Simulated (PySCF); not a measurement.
Isomers of C8H11BO, from PBE0-D3(BJ)/def2-SVP geometry optimisation, gas phase (PySCF 2.14.0). One conformer each, no zero-point energy, no frequencies.

Question: Which is lowest in electronic energy at this level?
A. `[CH3:1][CH2:2][O:3][BH:4][c:5]1[cH:6][cH:7][cH:8][cH:9][cH:10]1` with C1–C2–O3–B4 -107°, C2–O3–B4–C5 177°, O3–B4–C5–C6 180°: A = 4043, B = 589.7, C = 537.9 MHz, dipole 1.00 D
B. `[CH3:1][CH2:2][CH2:3][C:4]#[C:5][C:6]#[C:7][BH:8][O:9][CH3:10]` with C1–C2–C3–C4 -179°, C7–B8–O9–C10 180°: A = 7394, B = 273.8, C = 265.8 MHz, dipole 0.63 D
C. `[CH3:1][B:2]([CH3:3])[c:4]1[cH:5][cH:6][c:7]([OH:8])[cH:9][cH:10]1` with C6–C7–O8–H 0°: A = 3292, B = 738.6, C = 607.8 MHz, dipole 1.70 D

Answer: A. That is `c1cccc(c1)BOCC`, 14.9 kcal/mol below the next.

| SMILES | mapped SMILES | E (Eh) | relative (kcal/mol) | relative (kJ/mol) | dipole (D) |
| --- | --- | --- | --- | --- | --- |
| CCOBc1ccccc1 | [CH3:1][CH2:2][O:3][BH:4][c:5]1[cH:6][cH:7][cH:8][cH:9][cH:10]1 | -410.82690 | 0.0 | 0.0 | 1.00 |
| CB(C)c1ccc(O)cc1 | [CH3:1][B:2]([CH3:3])[c:4]1[cH:5][cH:6][c:7]([OH:8])[cH:9][cH:10]1 | -410.80321 | 14.9 | 62.2 | 1.70 |
| CCCC#CC#CBOC | [CH3:1][CH2:2][CH2:3][C:4]#[C:5][C:6]#[C:7][BH:8][O:9][CH3:10] | -410.69562 | 82.4 | 344.7 | 0.63 |

As drawn, the lowest has an aromatic ring, which the highest lacks; the highest has a C≡C bond, which the lowest lacks.

Timing: 3 timed runs behind this (PBE0-D3(BJ)/def2-SVP geometry optimisation; inputs of 21 atoms) took 1.9 to 11 min of wall time each, on one thread of Arm Neoverse V1 or Arm Neoverse V2 (where recorded). Some hosts were shared with other jobs, which can slow a run.
